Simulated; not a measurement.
`CO[Si@@H](N)[Si@H](N)F` + NH₃ → `CO[SiH](N)N` + `N[SiH2]F`  (cleavage of the Si–Si bond)

Calculated with an electronic-structure code (gas phase, PBE0-D4/def2-TZVP geometries, no zero-point term in ΔE). CCSD(T)/CBS adds triple-zeta CCSD(T) − MP2 to the extrapolated MP2 energy (def2 sets, frozen cores). This one scheme is used for every species. DFT in def2-TZVPP. B3LYP here is the variant with VWN-RPA as its local correlation; programs differ in this. Each species was taken in one conformer, which may not be the lowest.

| level | ΔE (kJ/mol) | difference from CCSD(T)/CBS |
| --- | --- | --- |
| PBE0-D4 | -72.3 | 14.9 |
| ωB97M-V | -89.7 | -2.5 |
| PBE | -68.3 | 18.9 |
| PBE0 | -78.1 | 9.1 |
| B3LYP | -89.5 | -2.3 |
| HF/def2-TZVPP | -112.7 | -25.5 |
| MP2/def2-TZVPP | -95.2 | -8.0 |
| SCS-MP2/def2-TZVPP | -97.3 | -10.1 |
| MP2/def2-QZVPP | -94.9 | -7.7 |
| SCS-MP2/def2-QZVPP | -97.1 | -9.9 |
| CCSD(T)/CBS | -87.2 | 0 |

Largest T1 diagnostic among the species: 0.012.

In def2-TZVPP, CCSD(T) changes the Hartree–Fock value by +24.1 kJ/mol (the triples alone add +4.0 kJ/mol) and MP2 changes it by +17.5 kJ/mol. The D4 term adds +9.3 kJ/mol with B3LYP and +5.8 kJ/mol with PBE0; it sums over pairs of atoms, weighted by their polarisabilities, and B3LYP, whose exchange is more repulsive, gets the larger term.

CCSD(T)/CBS has its own doubt, a few kJ/mol and more with outer-core shells, so smaller differences from it don't rank the levels.

Wall times of runs on species here (4 to 16 atoms): PBE0-D4/def2-TZVPP single point (4 runs), 0.46 to 15 s each on 2 to 3 threads, plus one NVIDIA H100 GPU for 2 of the runs; PBE0-D4/def2-TZVP relaxation (4 runs), 2.4 to 89 s each on 2 to 3 threads, plus one NVIDIA H100 GPU for 2 of the runs. The processor was AMD EPYC 7R13 (where recorded). Some hosts and some GPUs were shared, and the program was a development build.
